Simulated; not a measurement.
Saddle point of C3H8AlF, closed shell (C₃H₈AlF ([CH3][CH2][Al]([CH3])[F]) → CH₄AlF ([CH3][AlH][F]) + C₂H₄ (C=C); bonds formed: Al1–H4; bonds broken: Al1–C2, C3–H4), PBE0-D4/def2-TZVP structure:

Al1  (-0.718, 0.362, 0.152)
C2  (0.869, -0.784, 0.973)
C3  (0.162, -1.713, 0.211)
H4  (-1.124, -1.004, -0.717)
C5  (-0.058, 1.806, -0.974)
F6  (-1.827, 0.589, 1.376)
H7  (1.809, -0.392, 0.604)
H8  (0.679, -0.718, 2.039)
H9  (0.552, -2.069, -0.735)
H10  (-0.567, -2.367, 0.676)
H11  (-0.874, 2.274, -1.529)
H12  (0.669, 1.433, -1.699)
H13  (0.428, 2.581, -0.376)
(Å)

Energies are electronic, without zero-point energy. Barriers and step energies count from the start structure reached by relaxing down the imaginary mode; all methods use the PBE0-D4 structures, on which another method's saddle can fall below an end. Basis: def2-TZVPP, with def2-QZVPP for the basis limit; cores frozen in the correlated methods. B3LYP uses VWN-RPA correlation. Extrapolation: Hartree–Fock as exp(−7.88 √X), correlation as X^−2.97.

| method | barrier (kJ/mol) | step energy (kJ/mol) |
| --- | --- | --- |
| SPW92 | 132.4 | 110.5 |
| PBE-D4 | 137.9 | 97.9 |
| BLYP-D4 | 141.2 | 83.3 |
| r2SCAN-D4 | ? | 95.5 |
| B97M-V | 142.9 | 89.5 |
| PBE0-D4 | 152.2 | 104.3 |
| B3LYP-D4 | 152.6 | 90.5 |
| r2SCAN0-D4 | 151.8 | 101.4 |
| BHLYP-D4 | 167.3 | 94.8 |
| CAM-B3LYP-D4 | ? | 97.4 |
| wB97X-V | 164.2 | 100.2 |
| wB97M-V | 159.2 | 94.4 |
| B2PLYP | 160.1 | 96.1 |
| PBE-QIDH | ? | 107.9 |
| RPA on PBE | 155.5 | 89.2 |
| HF | 185.0 | 85.0 |
| MP2 | 169.8 | 101.3 |
| CCSD | 169.7 | 94.5 |
| CCSD(T) | 161.8 | 91.9 |

Task: Fill in the withheld barriers. (Judge from chemistry; the value comes from the calculation.)

Result: The calculation gives: PBE-QIDH 164.9; CAM-B3LYP-D4 162.7; r2SCAN-D4 139.2 kJ/mol. Each is the energy of the saddle less that of the start structure, by the same method.

For comparison, the barrier by CCSD(T) at an estimated basis limit (MP2 extrapolated from triple and quadruple zeta, plus CCSD(T) − MP2 in triple zeta) is 161.9 kJ/mol.

The T1 diagnostic stays at or below 0.015.

Such eliminations are a main way in which metal alkyl precursors decompose in metal-organic vapour deposition.

Labels in which every atom is bracketed show which atoms are joined, not bond orders.

For scale, one of the runs: CCSD(T)/def2-TZVPP, 278 basis functions, launched by `dft run in.yaml --threads 8 --pin off --events-out ev --progress --plain --max-ram 19148MiB`. The run took 66 s on 8 CPU threads of a Oxide Virtual Turin-like (shared host), with 7.9 GiB of host memory at its peak.
